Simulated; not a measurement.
Values are calculated unless marked as measured or tabulated.
All-electron atom: Am+ in [Rn] 5f7 6f1 (not the ground configuration).

Code: a radial shooting solver on a logarithmic mesh with Libxc functionals. Model: Dirac Kohn-Sham, BLYP, spin-unpolarised, spherical densities, point nucleus; open shells fill j = l - 1/2 first.

Energy parts (eV):
| part | energy |
|---|---|
| total | -830542.19 |
| kinetic | 1039008.63 |
| electron-nucleus | -2163120.39 |
| Hartree | 307439.84 |
| exchange-correlation | -13870.26 |

Orbitals (lengths in bohr, moments of r in powers of bohr; r(max) is where P^2 peaks):
| orbital | occ. | eigenvalue (eV) | <r^2> | <r^4> | r(max) |
|---|---|---|---|---|---|
| 1s1/2 | 2 | -125356.0 | 0.0002382 | 1.641e-07 | 0.007638 |
| 2s1/2 | 2 | -23705.16 | 0.003491 | 0.00002191 | 0.04615 |
| 2p1/2 | 2 | -22873.65 | 0.002390 | 0.00001243 | 0.03264 |
| 2p3/2 | 4 | -18373.51 | 0.003552 | 0.00002483 | 0.04199 |
| 3s1/2 | 2 | -6050.474 | 0.02262 | 0.0007789 | 0.1305 |
| 3p1/2 | 2 | -5674.084 | 0.02027 | 0.0006576 | 0.1206 |
| 3p3/2 | 4 | -4628.308 | 0.02635 | 0.001088 | 0.1391 |
| 3d3/2 | 4 | -4043.057 | 0.01969 | 0.0006823 | 0.1067 |
| 3d5/2 | 6 | -3835.002 | 0.02130 | 0.0007864 | 0.1115 |
| 4s1/2 | 2 | -1575.860 | 0.1042 | 0.01556 | 0.2900 |
| 4p1/2 | 2 | -1404.995 | 0.1036 | 0.01573 | 0.2857 |
| 4p3/2 | 4 | -1127.912 | 0.1304 | 0.02474 | 0.3212 |
| 4d3/2 | 4 | -859.1845 | 0.1287 | 0.02547 | 0.3084 |
| 4d5/2 | 6 | -808.8354 | 0.1370 | 0.02879 | 0.3185 |
| 4f5/2 | 6 | -455.0696 | 0.1282 | 0.02902 | 0.2688 |
| 4f7/2 | 8 | -441.5889 | 0.1323 | 0.03078 | 0.2731 |
| 5s1/2 | 2 | -360.6684 | 0.4389 | 0.2698 | 0.5974 |
| 5p1/2 | 2 | -292.8143 | 0.4738 | 0.3199 | 0.6129 |
| 5p3/2 | 4 | -224.6532 | 0.5974 | 0.5097 | 0.6855 |
| 5d3/2 | 4 | -125.9482 | 0.7452 | 0.8390 | 0.7347 |
| 5d5/2 | 6 | -115.8310 | 0.7982 | 0.9650 | 0.7582 |
| 6s1/2 | 2 | -60.3081 | 2.159 | 6.731 | 1.268 |
| 6p1/2 | 2 | -40.7426 | 2.729 | 11.14 | 1.383 |
| 6p3/2 | 4 | -30.1265 | 3.707 | 20.78 | 1.591 |
| 5f5/2 | 6 | -12.6054 | 2.182 | 11.22 | 0.9515 |
| 5f7/2 | 1 | -11.4513 | 2.368 | 13.60 | 0.9718 |
| 6f5/2 | 1 | -2.3352 | 85.51 | 10790 | 7.782 |
| 6f7/2 | 0 | -2.3253 | 86.39 | 10990 | 7.822 |

The highest occupied level is 6f5/2 at -2.335 eV. The density falls to 0.001 e/bohr^3 at r = 3.81 bohr.

Time and hardware: the calculation behind this needed 0.27 s on one thread (processor not recorded).
